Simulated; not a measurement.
System: PNH, charge 1, singlet. PNH+ (SMILES P#[NH+]).
B3LYP-D3(BJ)/def2-TZVP minimum from the program:
```
N
H 1 1.0147
P 1 1.4549 2 180.00
```
Charge +1, spin multiplicity 1.

Total energies in cc-pV(T+d)Z, 10 correlated electrons, 6 frozen orbitals. Open shells are spin-unrestricted; no spin-orbit coupling. Correlated methods leave the cores frozen. No relativity. The restricted determinant of HNP+ ([NH+]#P, singlet) is unstable towards broken spin symmetry in at least one set run.

| method | program | energy (Eh) | minus CCSDT(Q) (mEh) |
|---|---|---|---|
| HF | unnamed code | -395.50702 | 358.87 |
| MP2 | unnamed code | -395.83535 | 30.54 |
| CCSD | unnamed code | -395.84459 | 21.30 |
| CCSD(T) | unnamed code | -395.86374 | 2.15 |
| CCSDT(Q) | unnamed code | -395.86589 | 0.00 |

Rough core times of the program's runs on a shared machine: CCSD(T) under 20 s, CCSDT(Q) 50 s.
